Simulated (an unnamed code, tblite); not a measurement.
Removing and adding an electron: C30H34, a nanocrystal cut from hexagonal diamond. Charge 0, multiplicity 1. Geometry: PBE-D4/def2-SVP. The unnamed code, gas phase; energy differences of separate SCF runs; the oxidised species was run as a doublet alone; the reduced species was run as a doublet alone.

```xyz
64

C     1.506   -0.336    2.629
C     0.043    0.121    2.543
C     1.395    2.263    2.112
C    -0.014    1.665    2.253
C    -0.636   -2.201    1.682
C    -0.699   -0.665    1.422
C    -2.173   -0.178    1.314
C    -0.780    1.899    0.946
C    -2.216    1.368    1.032
C    -2.897   -0.930    0.188
C    -2.936    1.679   -0.289
C     2.195   -0.036    1.290
C     2.139    1.508    0.999
C     1.528   -2.359    0.422
C     0.097   -2.914    0.533
C     1.500   -0.826    0.142
C     0.012   -0.355    0.065
C     1.406    1.740   -0.327
C    -0.040    1.204   -0.220
C    -0.651   -2.653   -0.785
C    -0.714   -1.124   -1.086
C    -2.188   -0.627   -1.140
C    -0.795    1.443   -1.547
C    -2.231    0.919   -1.424
C     2.179   -0.495   -1.220
C     2.124    1.052   -1.494
C     1.475   -1.249   -2.357
C     0.012   -0.787   -2.421
C     1.364    1.365   -2.793
C    -0.045    0.760   -2.696
H     2.028    0.175    3.462
H     1.568   -1.414    2.871
H    -0.473   -0.098    3.503
H     1.949    2.219    3.070
H     1.318    3.339    1.846
H    -0.556    2.176    3.077
H    -0.125   -2.416    2.642
H    -1.656   -2.622    1.794
H    -2.670   -0.394    2.285
H    -0.811    2.993    0.735
H    -2.733    1.882    1.870
H    -2.912   -2.018    0.387
H    -3.963   -0.632    0.140
H    -4.012    1.416   -0.234
H    -2.894    2.771   -0.489
H     3.255   -0.369    1.333
H     3.173    1.904    0.906
H     2.087   -2.577    1.355
H     2.077   -2.894   -0.379
H     0.134   -4.007    0.732
H     1.357    2.834   -0.527
H    -1.671   -3.084   -0.729
H    -0.151   -3.195   -1.614
H    -2.696   -1.172   -1.966
H    -0.826    2.540   -1.738
H    -2.760    1.104   -2.383
H     3.239   -0.825   -1.155
H     3.158    1.453   -1.559
H     1.537   -2.342   -2.203
H     1.986   -1.066   -3.323
H    -0.515   -1.331   -3.236
H     1.289    2.466   -2.924
H     1.908    0.984   -3.680
H    -0.598    0.947   -3.641
```

The xTB rows come from tblite. Single mean-field runs in def2-SVP are fitted with def2-universal-jkfit.

```
          level  −HOMO (eV)  vertical IE (eV)  −LUMO (eV)  vertical EA (eV)  HOMO–LUMO gap (eV)  IE − EA (eV)                       remarks
       GFN1-xTB       11.07             12.89        3.22              1.54                7.85         11.35                             –
PBE-D4/def2-SVP        5.28                 –       -0.29             -1.63                5.57             –  HOMO above zero (-1 doublet)
```

(1) Estimate the rows for GFN2-xTB, PBE0-D4/def2-SVP.

## Answers

(1) 
| level | −HOMO (eV) | vertical IE (eV) | −LUMO (eV) | vertical EA (eV) | HOMO–LUMO gap (eV) | IE − EA (eV) | remarks |
| --- | --- | --- | --- | --- | --- | --- | --- |
| GFN2-xTB | 9.87 | 11.67 | 0.03 | -1.79 | 9.84 | 13.46 | – |
| PBE0-D4/def2-SVP | 6.46 | 7.79 | -1.15 | -2.11 | 7.62 | 9.90 | HOMO above zero (-1 doublet) |

Run but left out: PBE-D4/def2-SVP (charge +1 doublet: an occupied level 0.01 eV above an empty one).   A HOMO above zero means that the electron is unbound at that level or that self-interaction error raises the level; the energy of removing that electron tells which. Raw xTB energy differences between charge states are shifted by several eV; the methods need an empirical correction for them. Sets without diffuse functions give affinities that are too small. A negative affinity means that the extra electron isn't bound; its size then hangs on the basis.

Wall times with 64 atoms in the input: PBE-D4/def2-SVP single point in the unnamed code (2 runs), 7.5 to 8.5 s each on one NVIDIA H100 GPU, with 2 threads; PBE0-D4/def2-SVP single point in the unnamed code (3 runs), 7 to 19 s each on one NVIDIA H100 GPU, with 2 threads. They ran on 2 threads of AMD EPYC 7R13, plus one NVIDIA H100 GPU. The hosts and some GPUs were shared with other jobs. The unnamed code was a development build.
